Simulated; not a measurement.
Start from `NB[SiH2][SiH3]` and change one atom or group to get `COB[SiH2][SiH3]`.

PBE0-D4/def2-TZVP geometries, multiplicity 1. Each molecule was computed in one conformer, which needn't be the lowest.

```csv
property,`NB[SiH2][SiH3]`
size of the dipole moment (PBE/def2-TZVPP) / D,2.68
HOMO energy (ωB97M-V/def2-TZVPP) / eV,-9.67
LUMO energy (ωB97M-V/def2-TZVPP) / eV,1.11
LUMO energy (B3LYP/def2-TZVPP) / eV,-0.93
HOMO energy (B3LYP/def2-TZVPP) / eV,-7.43
HOMO–LUMO gap (PBE/def2-TZVPP) / eV,4.85
```

Q: What does the change do to each property? (Best estimate.)

A: the program gave:
| property | `COB[SiH2][SiH3]` | shift |
| --- | --- | --- |
| size of the dipole moment (PBE/def2-TZVPP) / D | 2.38 | -0.30 |
| HOMO energy (ωB97M-V/def2-TZVPP) / eV | -9.61 | 0.06 |
| LUMO energy (ωB97M-V/def2-TZVPP) / eV | 0.69 | -0.42 |
| LUMO energy (B3LYP/def2-TZVPP) / eV | -1.35 | -0.42 |
| HOMO energy (B3LYP/def2-TZVPP) / eV | -7.36 | 0.07 |
| HOMO–LUMO gap (PBE/def2-TZVPP) / eV | 4.32 | -0.53 |

With PBE0 the HOMO rises by 0.07 eV and the LUMO falls by 0.41 eV, so the gap narrows by about 0.48 eV. PBE moves the HOMO by 0.11 eV and ωB97M-V by 0.06 eV. Dipoles are sizes alone; their direction can turn.

B3LYP here is the variant with VWN-RPA as its local correlation; programs differ in this.

Positive LUMOs are unbound, so they and the gaps depend on the basis.

Wall-clock times of runs on species here (12 to 14 atoms): PBE0-D4/def2-TZVPP single point (2 runs), 1.5 to 4.1 s each; wB97M-V/def2-TZVPP single point (2 runs), 5 to 16 s each; PBE0-D4/def2-TZVP relaxation (2 runs), 20 to 29 s each. They ran on 4 threads of Arm Neoverse V2 or Intel Xeon Platinum 8488C. The hosts were shared, so the times are rough. The program was a development build.
